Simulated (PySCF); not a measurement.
C3H14Si3, SMILES C[SiH2]CC[SiH2][SiH3]. Heavy atoms are numbered as in [CH3:1][SiH2:2][CH2:3][CH2:4][SiH2:5][SiH3:6]. Hydrogens are named by the atom that carries them.

Coordinates come from a B3LYP-D3(BJ)/def2-SVP optimisation. The structure was generated by enumeration, and PubChem lists no compound with its InChIKey, so it may never have been made. One conformer was computed; it need not be the lowest.

All values below come from PBE/def2-TZVP (PySCF).

ESP charges are fitted to the potential on shells at 1.4 to 2.0 van der Waals radii. Atomic charges (e), one atom of each kind:

```csv
atom,ESP fit,IAO,meta-Löwdin,Löwdin
C1 (CH3),-0.73,-0.72,-0.59,-0.47
Si2 (SiH2),0.53,0.74,0.60,0.26
C3 (CH2),-0.12,-0.53,-0.43,(withheld)
C4 (CH2),-0.23,-0.52,-0.41,(withheld)
Si5 (SiH2),0.23,0.44,0.34,(withheld)
Si6 (SiH3),-0.01,0.23,0.15,0.09
H on C1,0.20,0.16,0.14,0.13
H on Si2,-0.15,-0.13,-0.10,(withheld)
H on C3,0.07,0.14,0.12,0.15
H on C4,0.08,0.15,0.12,(withheld)
H on Si5,-0.07,-0.10,-0.08,-0.02
H on Si6,-0.02,-0.09,-0.06,(withheld)
```

Question: Fill in the missing entries. (The exact figures need the calculation; the answer reports its results.)

Answer: 
- C3 (CH2), Löwdin: -0.41
- C4 (CH2), Löwdin: -0.42
- Si5 (SiH2), Löwdin: 0.15
- H on Si2, Löwdin: -0.03
- H on C4, Löwdin: 0.15
- H on Si6, Löwdin: -0.03

Computed Mayer and Wiberg (Löwdin basis) orders of the bonds:
```csv
bond,Mayer,Wiberg
C1–Si2,1.01,1.24
Si2–C3,1.00,1.13
C3–C4,0.99,1.27
C4–Si5,1.00,1.16
Si5–Si6,0.97,1.15
```
